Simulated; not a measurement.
Sb3+, 48 electrons, occupied as [Kr] 4d10 5s1.5 5d0.5 (fractional occupations, a model configuration). All-electron calculation, Dirac Kohn-Sham, AM05, spin-unpolarised, spherical densities, finite nucleus; open shells fill j = l - 1/2 first; Fermi nuclear charge, rms radius 4.6802 fm. Program: a radial shooting solver on a logarithmic mesh with Libxc functionals.

Normalised radial functions P(r) = r R(r) (large component), r in bohr:

```
   r/bohr * 4p1/2, o 5d3/2 (the largest magnitude, 1.26, reaches the edge; | marks zero, & curves that meet)
 0.001136                             &
 0.001527                             &
 0.002054                             &
 0.002761                             &
 0.003712                             &
 0.004991                             o*
 0.006657                             o*
  0.00895                             o*
  0.01203                             o *
  0.01618                             o  *
  0.02175                             o    *
  0.02901                             o     *
    0.039                             o       *
  0.05244                             |o        *
   0.0705                             |o       *
  0.09478                             | o   *
   0.1274                            *|  o
     0.17                   *         |   o
   0.2285              *              |  o
   0.3072                  *          | o
   0.4131                            o|   *
   0.5554                        o    |                   *
   0.7467                       o     |                          *
   0.9959                         o   |                     *
    1.339                             |o         *
      1.8                             |   *   o
     2.42                             |*           o
    3.254                             *            o
    4.375                             *        o
    5.835                             *   o
    7.845                             *o
    10.55                             &
```

4p1/2: eigenvalue -139.06 eV, 2 radial nodes at r = 0.122, 0.386 bohr, <r> = 0.831 bohr, 90 % of the charge inside 1.22 bohr. 5d3/2: eigenvalue -17.349 eV, 2 radial nodes at r = 0.365, 1.27 bohr, <r> = 3.25 bohr, 90 % of the charge inside 4.75 bohr.

The calculation behind this needed 0.12 s of wall time on one thread (processor not recorded).
